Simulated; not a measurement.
Two members of one family (BP nanocrystals, H-capped), computed with an electronic-structure code in the gas phase. The two geometries come from different levels. Binding counts from free atoms in the multiplicity of their measured ground term, without zero-point energy. The structures are stationary points that may keep the symmetry of their start.

First: B6P6H22, cut from zinc blende, rod (singlet, charge 0, r2SCAN-D4/def2-SVP geometry).

```tsv
atom	x (Å)	y (Å)	z (Å)
B1	-3.506	-0.307	-0.160
B2	0.479	1.405	-2.043
B3	-2.037	-0.360	2.854
B4	1.924	1.354	0.918
B5	-0.240	-0.904	0.103
B6	3.715	0.609	-1.803
P7	-3.617	-0.659	1.753
P8	0.324	0.960	-0.141
P9	-1.925	-1.220	-0.833
P10	2.010	0.417	-2.727
P11	-0.545	-1.269	1.997
P12	3.393	0.368	0.103
H13	-3.277	0.883	-0.276
H14	-4.504	-0.691	-0.736
H15	0.779	2.583	-2.118
H16	-0.529	1.112	-2.661
H17	-1.790	0.831	2.778
H18	-2.202	-0.772	3.983
H19	2.185	2.534	0.760
H20	1.789	1.030	2.084
H21	0.623	-1.646	-0.331
H22	4.021	1.781	-1.933
H23	4.540	-0.178	-2.220
H24	-4.685	0.102	2.287
H25	-4.127	-1.966	1.979
H26	-0.720	1.767	0.382
H27	-1.744	-0.917	-2.203
H28	-2.144	-2.622	-0.916
H29	2.209	0.754	-4.088
H30	1.688	-0.960	-2.886
H31	0.649	-1.000	2.706
H32	-0.633	-2.676	2.181
H33	4.593	0.672	0.792
H34	3.303	-1.016	0.416
```

| level | HOMO (eV) | LUMO (eV) | gap (eV) | binding per atom (eV) |
| --- | --- | --- | --- | --- |
| PBE-D4/def2-SVP | -6.39 | -1.46 | 4.93 | 3.39 |
| PBE0-D4/def2-SVP | -7.56 | -0.66 | 6.91 | 3.37 |

Second: B7P7H20, cut from zinc blende (singlet, charge 0, PBE-D4/def2-SVP geometry).

Cartesian coordinates in Å:
```
B -0.613 1.131 2.736
B 1.830 0.385 -2.330
B -0.473 1.783 -0.443
B 1.654 -0.281 0.887
B -0.796 -2.060 2.065
B -0.655 -1.392 -1.111
B -2.934 0.015 0.727
P 2.783 -0.020 -0.666
P 0.556 1.330 1.176
P -1.784 -0.375 2.271
P 0.738 1.966 -1.945
P 0.563 -1.086 -2.587
P -1.678 0.256 -0.759
P 0.380 -1.743 0.529
H -1.249 2.174 2.835
H 0.110 0.852 3.686
H 2.577 0.543 -3.281
H -1.106 2.816 -0.286
H 2.339 -0.527 1.867
H -0.068 -2.267 3.029
H -1.544 -2.979 1.753
H -1.401 -2.324 -1.368
H -3.521 1.082 0.869
H -3.636 -0.948 0.443
H 3.767 1.002 -0.476
H 3.643 -1.134 -0.925
H 1.480 2.409 1.373
H -2.660 -0.560 3.385
H 1.626 3.080 -1.814
H 0.071 2.333 -3.158
H -0.112 -0.859 -3.829
H 1.320 -2.249 -2.937
H -2.384 0.552 -1.971
H 1.176 -2.904 0.255
```

**Question.** Estimate the same table for the second.

**Answer.** 
```
           level  HOMO (eV)  LUMO (eV)  gap (eV)  binding per atom (eV)
 PBE-D4/def2-SVP      -5.75      -1.78      3.97                   3.57
PBE0-D4/def2-SVP      -6.88      -0.99      5.88                   3.55
```

Wall-clock times with 34 atoms in the input: PBE-D4/def2-SVP relaxation, 10 s on one NVIDIA H100 GPU, with 2 threads; PBE-D4/def2-SVP single point (4 runs), 2.8 to 29 s each on 2 to 4 threads, plus one NVIDIA H100 GPU for one of the runs; PBE0-D4/def2-SVP single point (5 runs), 3.4 to 65 s each on 2 to 4 threads, plus one NVIDIA H100 GPU for one of the runs; r2SCAN-D4/def2-SVP relaxation, 76 s on 4 threads. They ran on 2 to 4 threads of AMD EPYC 7R13 or Arm Neoverse V1, plus one NVIDIA H100 GPU for 3 of the runs. Launch command of the longest: `dft run in.yaml --threads 4 --pin off --events-out ev --progress --plain --max-ram 6963MiB`. Each time covers all that its run computed. The hosts and some GPUs were shared, so the times are rough. The program was a development build.
